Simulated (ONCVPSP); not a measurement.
Before and after: ONCV potential for Cm

| Item | Value |
| --- | --- |
| Element | Cm (Z = 96) |
| Generator | ONCVPSP 4.0.1 |
| Type | optimised norm-conserving Vanderbilt (ONCV) |
| Functional | LDA (Perdew-Wang 92) |
| Relativity | scalar-relativistic |
| Frozen core | [Xe] 4f14 5d10 |
| Valence charge | 18 |
| Reference configuration | 5f7 6s2 6p6 6d2 7s1 |
| Partial waves | 6s+7s: rc 2.10 bohr, ncon 4, nbas 7, qcut 6.7 1/bohr, 2 projectors; 6p: rc 1.90 bohr, ncon 4, nbas 7, qcut 4.8 1/bohr, 2 projectors, debl 4 Ha; 6d: rc 3.10 bohr, ncon 4, nbas 9, qcut 4.9 1/bohr, 2 projectors, debl 2.7 Ha; 5f: rc 1.35 bohr, ncon 5, nbas 9, qcut 13.4 1/bohr, 1 projector |
| Local potential | polynomial inside 1.15 bohr (lpopt 5, dvloc0 0 Ha) |
| Core correction | Teter function, fcfact 3.75, rcfact 1.75 |

Change: f: rc 1.52.

Cutoffs: the cutoffs (Ha) at which the residual kinetic energy of the hardest occupied pseudo-wave falls to 1 and 0.1 mHa per electron; they do not see the model core or the augmentation charge, which bear on the density cutoff. Errors are all-electron minus pseudo energies relative to the spin-unpolarised reference configuration.

Question: What does the change do?

Answer: The potential gets softer (66 Ha and 75 Ha → 60 Ha and 68 Ha); both files keep a bound ghost (s); the errors of the 4 common tests hardly move. A larger radius leaves more room for a smooth pseudo-wave, so fewer plane waves are needed.

```csv
quantity,base,changed
"cutoff, loose",66 Ha,60 Ha
"cutoff, tight",75 Ha,68 Ha
loose cutoff by channel,"s 14 Ha, p 20 Ha, d 5.8 Ha, f 66 Ha","s 14 Ha, p 20 Ha, d 5.8 Ha, f 60 Ha"
bound ghosts,s,s
GHOST(+) flags under 300 eV,"p at 36.6 eV, d at 94.6 eV","p at 36.6 eV, d at 94.6 eV"
"error for 5f7 6s2 6p6 6d1 7s2, meV [ΔE -2.59 eV]",-2.9,-2.9
"error for 5f7 6s2 6p6 6d1 7s1, meV [ΔE 4.78 eV]",-5.3,-5.3
"error for 5f7 6s2 6p6 6d1 7s0, meV [ΔE 17.92 eV]",-13,-13
"error for 5f7 6s2 6p6 6d1.5 7s1.5, meV [ΔE -1.31 eV]",+0.2,+0.2
s: phases at 2.13 bohr within 0.05 rad from the reference energy up to (Ha; the scan ends near 5),to the end of the scan,to the end of the scan
p: phases at 1.92 bohr within 0.05 rad from the reference energy up to (Ha; the scan ends near 5),1.3,1.3
d: phases at 3.14 bohr within 0.05 rad from the reference energy up to (Ha; the scan ends near 5),3.4,3.4
"rms error of d²Exc/dni dnj with the model core, mHa",1.69,1.69
```

 A true bound ghost makes a file unfit for plane-wave use even where its test errors are small: the radial tests pick states by their node count and pass the ghost by.

Two timed runs behind this took 5.3 s of wall time each, on one thread (processor not recorded).
